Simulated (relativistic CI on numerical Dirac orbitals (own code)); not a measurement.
## Hs II: computed level list

Calculated at this level of theory: Dirac-Coulomb-Breit CI, orbitals from a KLI potential per configuration, QED by a radiative potential, valence Slater integrals scaled by 0.85, P86 correlation energy added to each configuration (own radial code, finite nucleus).

CI space (outside the closed core [Rn] 5f14): 6d⁵7s², 6d⁶7s, 6d⁷, 6d⁵7s7p, 6d⁶7p, 6d⁴7s²7p, 6d⁴7s²6f, 6d⁶7d, 6d⁵7s8s, 6d⁶6f, 6d⁴7s²8s, 6d⁶8s. Double excitations out of closed p, d and f shells are left out; levels of such configurations are missing from the list, as are those of other unlisted configurations, and high levels can miss mixing partners.

The lowest level is 6d⁵7s² ⁶S5/2, with 45 % of that term; Hund's rules for 6d⁵7s² give ⁶S with J = 5/2, in agreement.

| No. | Configuration | Term | J | E (eV) | % | jj configuration (%) |
| --- | --- | --- | --- | --- | --- | --- |
| 1 | 6d⁵7s² | ⁶S | 5/2 | 0.0000 | 45 | 6d5/2 (51) |
| 2 | 6d⁵7s² | ⁶S | 5/2 | 1.2714 | 32 | 6d3/2^3 6d5/2^2 (37) |
| 3 | 6d⁶(5D)7s | ⁶D | 9/2 | 1.2775 | 76 | 6d5/2^2 7s (59) |
| 4 | 6d⁵7s² | ⁴P | 3/2 | 1.6808 | 31 | 6d3/2^3 6d5/2^2 (62) |
| 5 | 6d⁶(5D)7s | ⁶D | 5/2 | 1.9051 | 33 | 6d5/2^2 7s (38) |
| 6 | 6d⁵7s² | ⁴P | 1/2 | 1.9896 | 37 | 6d3/2^3 6d5/2^2 (41) |
| 7 | 6d⁶(5D)7s | ⁶D | 7/2 | 2.0268 | 49 | 6d3/2^3 6d5/2^3 7s (39) |
| 8 | 6d⁶(5D)7s | ⁶D | 7/2 | 2.0343 | 32 | 6d3/2^3 6d5/2^2 (52) |
| 9 | 6d⁵7s² | ⁴D | 5/2 | 2.3332 | 20 | 6d3/2^3 6d5/2^2 (43) |
| 10 | 6d⁶(5D)7s | ⁶D | 3/2 | 2.3473 | 41 | 6d5/2^2 7s (39) |
| 11 | 6d⁵7s² | ⁴G | 11/2 | 2.3671 | 57 | 6d3/2^3 6d5/2^2 (76) |
| 12 | 6d⁵7s² | ⁴G | 9/2 | 2.4705 | 51 | 6d3/2^3 6d5/2^2 (69) |
| 13 | 6d⁵7s² | ⁴D | 7/2 | 2.6121 | 19 | 6d3/2^3 6d5/2^2 (46) |
| 14 | 6d⁶(5D)7s | ⁶D | 1/2 | 2.7593 | 64 | 6d3/2^3 6d5/2^3 7s (28) |
| 15 | 6d⁵7s² | ⁴G | 7/2 | 2.8323 | 17 | 6d5/2^2 7s (34) |
| 16 | 6d⁵(6S)7s<7S>7p | ⁸P° | 5/2 | 2.9755 | 68 | 6d3/2^3 6d5/2^2 7s 7p1/2 (41) |
| 17 | 6d⁵7s² | ²D | 5/2 | 2.9850 | 18 | 6d3/2^2 6d5/2^3 (34) |
| 18 | 6d⁶(3G)7s | ⁴G | 9/2 | 2.9987 | 19 | 6d3/2^3 6d5/2^3 7s (41) |
| 19 | 6d⁶(5D)7s | ⁶D | 3/2 | 3.1139 | 34 | 6d3/2^3 6d5/2^3 7s (32) |
| 20 | 6d⁵7s² | ⁴D | 1/2 | 3.3075 | 60 | 6d3/2^2 6d5/2^3 (70) |
| 21 | 6d⁴(3P)7p | ⁴D° | 1/2 | 3.3587 | 28 | 6d3/2^4 7p1/2 (80) |
| 22 | 6d⁵7s² | ⁴D | 3/2 | 3.4286 | 38 | 6d3/2^2 6d5/2^3 (41) |
| 23 | 6d⁵7s² | ²D | 5/2 | 3.5165 | 16 | 6d3/2^2 6d5/2^3 (47) |
| 24 | 6d⁵(6S)7s<7S>7p | ⁸P° | 7/2 | 3.5563 | 44 | 6d3/2^3 6d5/2^2 7s 7p1/2 (34) |
| 25 | 6d⁶(1G)7s | ²G | 7/2 | 3.5617 | 20 | 6d3/2^2 6d5/2^3 (39) |
| 26 | 6d⁵7s² | ²I | 11/2 | 3.5806 | 39 | 6d3/2^2 6d5/2^3 (41) |
| 27 | 6d⁶(3P)7s | ⁴P | 5/2 | 3.7848 | 30 | 6d3/2^2 6d5/2^4 7s (30) |
| 28 | 6d⁵7s² | ⁴F | 3/2 | 3.8122 | 43 | 6d3/2^3 6d5/2^2 (29) |
| 29 | 6d⁶(1S)7s | ²S | 1/2 | 3.9339 | 29 | 6d5/2^2 7s (28) |
| 30 | 6d⁶(3H)7s | ⁴H | 13/2 | 3.9419 | 83 | 6d3/2^3 6d5/2^3 7s (89) |

Energies count from the lowest computed level; ° marks odd parity. Percentages are summed over parent terms; the parents shown are those of the largest component, closed shells are left out there, and <> holds an intermediate term. Filled j subshells are mostly left out of the jj labels.

The mean weight of the leading LS term, summed over parents, in these 30 levels is 39 %, and that of the leading jj configuration (from the same eigenvectors) 46 %.

For a near-neutral ion this model can misplace configurations by up to about 10,000 cm⁻¹ (more where the count of f electrons changes) and terms by 10 to 25 % of their spread. Rates follow the energies as ν³ (E1, M1) or ν⁵ (E2), so they and the lifetimes can be off by large factors. The fine structure of a lone outer electron comes out too small, for d and f at times inverted, and misplaced configurations move strength between like terms.

LS names give the leading component of a level, which can be under half, so a name can repeat, a term be missing and a line seem to break the LS rules.

The calculation behind this took 2 s (wall time) on one thread of Intel Xeon 6975P-C (Granite Rapids). The host was shared with other jobs, which can slow a run.
